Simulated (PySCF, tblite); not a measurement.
Isomers of C5H4N3 (doublet state), one GFN2-xTB conformer each. Single-point energies are computed at B3LYP/pcH-1 (PySCF, gas phase, no added dispersion term), electronic only. GFN2-xTB treats the open shell by occupation alone, and not every SCF solution was tested for stability.

Question: Rank them by B3LYP/pcH-1 energy, lowest first (kJ/mol).
A. `[N:1]#[C:2]/[C:3]=[C:4](/[C:5]#[N:6])[CH2:7][NH2:8]` (doublet state) with C3–C4–C7–N8 -114°, C4–C7–N8–H -61° and 66°
B. `[CH2:1][n:2]1[cH:3][cH:4][n:5][c:6]1[C:7]#[N:8]` (doublet state) with H–C1–N2–C3 180° and 0°

Answer: B (0.0), A (110.2).

As drawn, the higher has an N–H bond, which the lower lacks. GFN2-xTB itself gives, in the same order: 0.0, 254.1. Both levels put the same isomer lowest.

What happens when harmonic zero-point energies from GFN2-xTB frequencies are added?

```
           SMILES  ZPE (kJ/mol)  electronic (kJ/mol)  with ZPE (kJ/mol)
  [CH2]n1ccnc1C#N         214.0                  0.0                0.0
N#C/[C]=C(/C#N)CN         209.8                110.2              106.0
```

The zero-point energies span 4.2 kJ/mol. The order is unchanged.

Wall times with 12 atoms in the input: PySCF (2 runs), 42 to 70 s each. They ran on one thread of Arm Neoverse N1 or Arm Neoverse V2. The times give a sense of scale. The hosts were shared, so the times are rough.
